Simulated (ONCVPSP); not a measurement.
## Pseudopotential generation for indium (In): ONCV, LDA (Perdew-Wang 92), fully relativistic.

Input for ONCVPSP 4.0.1:

```
# ATOM AND REFERENCE CONFIGURATION
# atsym  z   nc   nv     iexc    psfile
  In 49.00    6    5  -001012      upf
#
#   n    l    f
    1    0    2.00
    2    0    2.00
    2    1    6.00
    3    0    2.00
    3    1    6.00
    3    2   10.00
    4    0    2.00
    4    1    6.00
    4    2   10.00
    5    0    1.00
    5    1    2.00
#
# PSEUDOPOTENTIAL AND OPTIMIZATION
# lmax
    2
#
#   l,   rc,      ep,       ncon, nbas, qcut
    0    1.55    0.00    4    8    7.30
    1    1.85    0.00    5    9    9.10
    2    1.30    0.00    4    9   12.40
#
# LOCAL POTENTIAL
# lloc, lpopt,  rc(5),   dvloc0
    4    5    1.10    0.00
#
# VANDERBILT-KLEINMAN-BYLANDER PROJECTORs
# l, nproj, debl
    0    2    3.80
    1    2    3.90
    2    1    2.20
#
# MODEL CORE CHARGE
# icmod, fcfact, rcfact
    0    0.00    0.00
#
# LOG DERIVATIVE ANALYSIS
# epsh1, epsh2, depsh
   -6.00    5.00    0.04
#
# OUTPUT GRID
# rlmax, drl
    6.00    0.01
#
# TEST CONFIGURATIONS
# ncnf
    4
# nvcnf
#   n    l    f
    5
    4    0    2.00
    4    1    6.00
    4    2   10.00
    5    0    2.00
    5    1    1.00
#
    5
    4    0    2.00
    4    1    6.00
    4    2   10.00
    5    0    2.00
    5    1    0.00
#
    5
    4    0    2.00
    4    1    6.00
    4    2   10.00
    5    0    1.00
    5    1    0.00
#
    5
    4    0    2.00
    4    1    6.00
    4    2    9.00
    5    0    2.00
    5    1    2.00
#
```

Command:

```bash
oncvpspr.x < In.dat > In.out
```

Resulting log (shortened: citation, most of the input echo, consistency checks and plot data are left out):

```
ONCVPSP  (Optimized Norm-Conservinng Vanderbilt PSeudopotential)
relativistic version 4.0.1

#   n    l    f        energy (Ha)
    1    0    2.00    -1.0181483D+03
    2    0    2.00    -1.5248756D+02
    2    1    6.00    -1.3454907D+02    -1.4228735D+02
    3    0    2.00    -2.8966823D+01
    3    1    6.00    -2.3447273D+01    -2.4844850D+01
    3    2   10.00    -1.5841708D+01    -1.6128364D+01
    4    0    2.00    -4.4481816D+00
    4    1    6.00    -2.8510854D+00    -3.0984676D+00
    4    2   10.00    -7.3339202D-01    -7.6540083D-01
    5    0    1.00    -3.4809766D-01
    5    1    2.00    -1.2047202D-01    -1.3371312D-01

Reference configufation results
  iterations    25
  all-electron total energy (Ha)   -5.87780504D+03

Begin loop to  construct optimized pseudo wave functions
and semi-local pseudopoentials for all angular momenta

Calculating optimized projector #   1

 for l=   0

    Fraction of norm inside rc  0.979971
    Optimizing pswf for qcut=   7.30 a_B^-1,  ecut=  26.64 Ha
    Residual kinetic energy error=  1.61D-05 Ha

    Energy error per electron        Cutoff
         Ha          eV             Ha
         0.01000     0.27211        8.25
         0.00100     0.02721       18.50
         0.00010     0.00272       23.17
         0.00001     0.00027       34.60

Calculating optimized projector #   2

 for l=   0

    Fraction of norm inside rc  0.108235
    Optimizing pswf for qcut=   7.30 a_B^-1,  ecut=  26.64 Ha
    Residual kinetic energy error=  4.78D-05 Ha

    Energy error per electron        Cutoff
         Ha          eV             Ha
         0.01000     0.27211        7.33
         0.00100     0.02721       19.18
         0.00010     0.00272       24.87
         0.00001     0.00027       58.57

Calculating optimized projector #   1

 for l=   1

    Fraction of norm inside rc  0.986574
    Optimizing pswf for qcut=   9.09 a_B^-1,  ecut=  41.36 Ha
    Residual kinetic energy error=  5.14D-09 Ha

    Energy error per electron        Cutoff
         Ha          eV             Ha
         0.01000     0.27211       18.00
         0.00100     0.02721       22.76
         0.00010     0.00272       27.00
         0.00001     0.00027       30.59

Calculating optimized projector #   2

 for l=   1

    Fraction of norm inside rc  0.075960
    Optimizing pswf for qcut=   9.09 a_B^-1,  ecut=  41.36 Ha
    Residual kinetic energy error=  8.22D-09 Ha

    Energy error per electron        Cutoff
         Ha          eV             Ha
         0.01000     0.27211       12.44
         0.00100     0.02721       17.72
         0.00010     0.00272       22.13
         0.00001     0.00027       25.80

Calculating optimized projector #   1

 for l=   1

    Fraction of norm inside rc  0.990021
    Optimizing pswf for qcut=   9.09 a_B^-1,  ecut=  41.36 Ha
    Residual kinetic energy error=  3.57D-09 Ha

    Energy error per electron        Cutoff
         Ha          eV             Ha
         0.01000     0.27211       19.13
         0.00100     0.02721       24.26
         0.00010     0.00272       28.61
         0.00001     0.00027       32.52

Calculating optimized projector #   2

 for l=   1

    Fraction of norm inside rc  0.092543
    Optimizing pswf for qcut=   9.09 a_B^-1,  ecut=  41.36 Ha
    Residual kinetic energy error=  3.38D-09 Ha

    Energy error per electron        Cutoff
         Ha          eV             Ha
         0.01000     0.27211       13.54
         0.00100     0.02721       19.17
         0.00010     0.00272       24.09
         0.00001     0.00027       28.22

Calculating optimized projector #   1

 for l=   2

    Fraction of norm inside rc  0.661460
    Optimizing pswf for qcut=  12.40 a_B^-1,  ecut=  76.87 Ha
    Residual kinetic energy error=  1.67D-08 Ha

    Energy error per electron        Cutoff
         Ha          eV             Ha
         0.01000     0.27211       33.22
         0.00100     0.02721       43.48
         0.00010     0.00272       52.52
         0.00001     0.00027       60.35

Calculating optimized projector #   1

 for l=   2

    Fraction of norm inside rc  0.673774
    Optimizing pswf for qcut=  12.40 a_B^-1,  ecut=  76.87 Ha
    Residual kinetic energy error=  2.02D-08 Ha

    Energy error per electron        Cutoff
         Ha          eV             Ha
         0.01000     0.27211       33.91
         0.00100     0.02721       44.21
         0.00010     0.00272       53.23
         0.00001     0.00027       61.08

Construct Vanderbilt / Kleinmman-Bylander projectors

B matrix Hermiticity error, ll=  0  kap= -1
   1   2    6.7343D-04

  Orthonormal projector coefficients  1.1884E+01  2.2928E+00

B matrix Hermiticity error, ll=  1  kap= -2
   1   2    2.7132D-04

  Orthonormal projector coefficients  6.6621E+00  9.7588E-01

B matrix Hermiticity error, ll=  1  kap=  1
   1   2    3.1831D-04

  Orthonormal projector coefficients  6.2963E+00  8.8991E-01

 Orthonormal scalar projector coefficients, l =  1
  6.5355E+00  9.4974E-01  2.2024E-03  3.4772E-06

 Orthonormal spin-orbit projector coefficients, l =  1
  3.8892E-01 -1.4804E-01  6.0405E-02 -5.4670E-05

 Orthonormal scalar projector coefficients, l =  2
  4.8400E-01  6.4716E-04

 Orthonormal spin-orbit projector coefficients, l =  2
  5.0937E-02 -4.0995E-03

Pseudoatom total energy -190.733618

Diagnostic tests using Vanderbilt-Kleinman-Bylander pseudopotentials
  relativistic with J = L +/- 1/2 projectors

   l  kap   rcore       rmatch      e in        delta e    norm test   slope test

   0  -1   1.5550539   1.6022688  -4.4481816   0.0000055   1.0002655   1.0002372
   0  -1   1.5550539   1.6022688  -0.3480977   0.0000044   1.0000408   1.0000308

   1  -2   1.8607365   1.9172325  -2.8510854   0.0000046   1.0002153   1.0002012
   1   1   1.8607365   1.9172325  -3.0984676   0.0000061   1.0002286   1.0002075
   1  -2   1.8607365   1.9172325  -0.1204720   0.0000012   1.0000232   1.0000139
   1   1   1.8607365   1.9172325  -0.1337131   0.0000057   1.0000368   1.0000283

   2  -3   1.3073866   1.3470817  -0.7333920  -0.0000218   0.9999946   1.0000428
   2   2   1.3073866   1.3470817  -0.7654008   0.0000120   1.0000048   0.9999832

Diagnostic tests using Vanderbilt-Kleinman-Bylander pseudopotentials
  relativistic with scalar and spin-orbit non-local projectors

   l  kap   rcore       rmatch      e in        delta e    norm test   slope test

   0  -1   1.5550539   1.6022688  -4.4481816   0.0000055   1.0002655   1.0002372
   0  -1   1.5550539   1.6022688  -0.3480977   0.0000044   1.0000408   1.0000308

   1  -2   1.8607365   1.9172325  -2.8510854  -0.0002991   1.0002604   1.0001802
   1   1   1.8607365   1.9172325  -3.0984676  -0.0002803   1.0002574   1.0001798
   1  -2   1.8607365   1.9172325  -0.1204720   0.0000012   1.0000224   1.0000139
   1   1   1.8607365   1.9172325  -0.1337131   0.0000056   1.0000364   1.0000295

   2  -3   1.3073866   1.3470817  -0.7333920  -0.0000218   0.9999946   1.0000428
   2   2   1.3073866   1.3470817  -0.7654008   0.0000120   1.0000048   0.9999832

Ghost test for J = L + 1/2

 Testing for bound ghosts
   n   l    E NL Schr. Eq   E Basis Diag.   E Cutoff

   1   0       -4.448176       -4.448176    109.74
   2   0       -0.348093       -0.314282    109.74

   2   1       -2.851081       -2.851080    115.13
   3   1       -0.120471       -0.076623    115.13

   3   2       -0.733414       -0.731083    201.59

 Testing for highly-localized positive-energy ghosts
       l    <radius>/rc     E Basis Diag.   E Cutoff

Ghost test for J = L - 1/2

 Testing for bound ghosts
   n   l    E NL Schr. Eq   E Basis Diag.   E Cutoff

   1   0       -4.448176       -4.448176    109.74
   2   0       -0.348093       -0.314282    109.74

   2   1       -3.098462       -3.098461    115.13
   3   1       -0.133707       -0.096212    115.13

   3   2       -0.765389       -0.763345    201.59

 Testing for highly-localized positive-energy ghosts
       l    <radius>/rc     E Basis Diag.   E Cutoff

Test configuration 0

   n   l kap    f        eae           eps        diff
   1   0  -1  2.0000-1018.14832744
   2   0  -1  2.0000 -152.48756162
   2   1  -2  4.0000 -134.54906953
   2   1   1  2.0000 -142.28734929
   3   0  -1  2.0000  -28.96682336
   3   1  -2  4.0000  -23.44727302
   3   1   1  2.0000  -24.84484978
   3   2  -3  6.0000  -15.84170838
   3   2   2  4.0000  -16.12836364
   4   0  -1  2.0000   -4.44818160   -4.44817608    5.52E-06
   4   1  -2  4.0000   -2.85108544   -2.85108081    4.63E-06
   4   1   1  2.0000   -3.09846764   -3.09846157    6.07E-06
   4   2  -3  6.0000   -0.73339202   -0.73341380   -2.18E-05
   4   2   2  4.0000   -0.76540083   -0.76538882    1.20E-05
   5   0  -1  1.0000   -0.34809766   -0.34809326    4.40E-06
   5   1  -2  1.3333   -0.12047202   -0.12047080    1.22E-06
   5   1   1  0.6667   -0.13371312   -0.13370743    5.70E-06

    Total energies and differences
      AE_ref= -5.87780504E+03  AE_tst= -5.87780504E+03  dif=  0.00E+00
      PS_ref= -1.90733618E+02  PS_tst= -1.90733618E+02  dif=  8.53E-14
      PSP excitation error= -8.53E-14

Test configuration 1

   n   l kap    f        eae           eps        diff
   1   0  -1  2.0000-1018.08701086
   2   0  -1  2.0000 -152.42781309
   2   1  -2  4.0000 -134.48936839
   2   1   1  2.0000 -142.22762606
   3   0  -1  2.0000  -28.90633303
   3   1  -2  4.0000  -23.38680834
   3   1   1  2.0000  -24.78439784
   3   2  -3  6.0000  -15.78138885
   3   2   2  4.0000  -16.06805264
   4   0  -1  2.0000   -4.38721505   -4.38644692    7.68E-04
   4   1  -2  4.0000   -2.79021905   -2.79000141    2.18E-04
   4   1   1  2.0000   -3.03757165   -3.03727030    3.01E-04
   4   2  -3  6.0000   -0.67480146   -0.67487986   -7.84E-05
   4   2   2  4.0000   -0.70663518   -0.70666902   -3.38E-05
   5   0  -1  2.0000   -0.31155030   -0.31150948    4.08E-05
   5   1  -2  0.6667   -0.09556578   -0.09556835   -2.57E-06
   5   1   1  0.3333   -0.10723503   -0.10723180    3.22E-06

    Total energies and differences
      AE_ref= -5.87780504E+03  AE_tst= -5.87802280E+03  dif= -2.18E-01
      PS_ref= -1.90733618E+02  PS_tst= -1.90951363E+02  dif= -2.18E-01
      PSP excitation error= -2.27E-05

Test configuration 2

   n   l kap    f        eae           eps        diff
   1   0  -1  2.0000-1018.36665763
   2   0  -1  2.0000 -152.70584800
   2   1  -2  4.0000 -134.76758725
   2   1   1  2.0000 -142.50590683
   3   0  -1  2.0000  -29.18423527
   3   1  -2  4.0000  -23.66472448
   3   1   1  2.0000  -25.06232004
   3   2  -3  6.0000  -16.05921804
   3   2   2  4.0000  -16.34588216
   4   0  -1  2.0000   -4.66524352   -4.66447031    7.73E-04
   4   1  -2  4.0000   -3.06836324   -3.06813471    2.29E-04
   4   1   1  2.0000   -3.31567946   -3.31536977    3.10E-04
   4   2  -3  6.0000   -0.95196922   -0.95204635   -7.71E-05
   4   2   2  4.0000   -0.98391133   -0.98394427   -3.29E-05
   5   0  -1  2.0000   -0.56226634   -0.56220832    5.80E-05
   5   1  -2  0.0000   -0.31430417   -0.31430417    0.00E+00
   5   1   1  0.0000   -0.33094874   -0.33094874    0.00E+00

    Total energies and differences
      AE_ref= -5.87780504E+03  AE_tst= -5.87781701E+03  dif= -1.20E-02
      PS_ref= -1.90733618E+02  PS_tst= -1.90745572E+02  dif= -1.20E-02
      PSP excitation error= -1.92E-05

Test configuration 3

   n   l kap    f        eae           eps        diff
   1   0  -1  2.0000-1018.76254128
   2   0  -1  2.0000 -153.09672106
   2   1  -2  4.0000 -135.15872537
   2   1   1  2.0000 -142.89718729
   3   0  -1  2.0000  -29.57554249
   3   1  -2  4.0000  -24.05601631
   3   1   1  2.0000  -25.45362256
   3   2  -3  6.0000  -16.45020590
   3   2   2  4.0000  -16.73686466
   4   0  -1  2.0000   -5.05638006   -5.05678638   -4.06E-04
   4   1  -2  4.0000   -3.45927268   -3.45938245   -1.10E-04
   4   1   1  2.0000   -3.70667007   -3.70681310   -1.43E-04
   4   2  -3  6.0000   -1.33770684   -1.33773456   -2.77E-05
   4   2   2  4.0000   -1.37006107   -1.37006008    9.92E-07
   5   0  -1  1.0000   -0.88632551   -0.88634428   -1.88E-05
   5   1  -2  0.0000   -0.60011721   -0.60011721    0.00E+00
   5   1   1  0.0000   -0.62274989   -0.62274989    0.00E+00

    Total energies and differences
      AE_ref= -5.87780504E+03  AE_tst= -5.87709467E+03  dif=  7.10E-01
      PS_ref= -1.90733618E+02  PS_tst= -1.90023267E+02  dif=  7.10E-01
      PSP excitation error=  1.09E-05

Test configuration 4

   n   l kap    f        eae           eps        diff
   1   0  -1  2.0000-1018.35183028
   2   0  -1  2.0000 -152.70543813
   2   1  -2  4.0000 -134.76617534
   2   1   1  2.0000 -142.50407743
   3   0  -1  2.0000  -29.17645771
   3   1  -2  4.0000  -23.65683341
   3   1   1  2.0000  -25.05474724
   3   2  -3  6.0000  -16.05316392
   3   2   2  4.0000  -16.33995539
   4   0  -1  2.0000   -4.63004123   -4.62888479    1.16E-03
   4   1  -2  4.0000   -3.02320934   -3.02254726    6.62E-04
   4   1   1  2.0000   -3.27409285   -3.27300228    1.09E-03
   4   2  -3  5.4000   -0.87738375   -0.87694657    4.37E-04
   4   2   2  3.6000   -0.91115463   -0.91062737    5.27E-04
   5   0  -1  2.0000   -0.38614166   -0.38603435    1.07E-04
   5   1  -2  1.3333   -0.13630457   -0.13631306   -8.48E-06
   5   1   1  0.6667   -0.15227104   -0.15226712    3.92E-06

    Total energies and differences
      AE_ref= -5.87780504E+03  AE_tst= -5.87735420E+03  dif=  4.51E-01
      PS_ref= -1.90733618E+02  PS_tst= -1.90282934E+02  dif=  4.51E-01
      PSP excitation error=  1.51E-04
```

The run took about 5 s on one core of a shared server CPU.
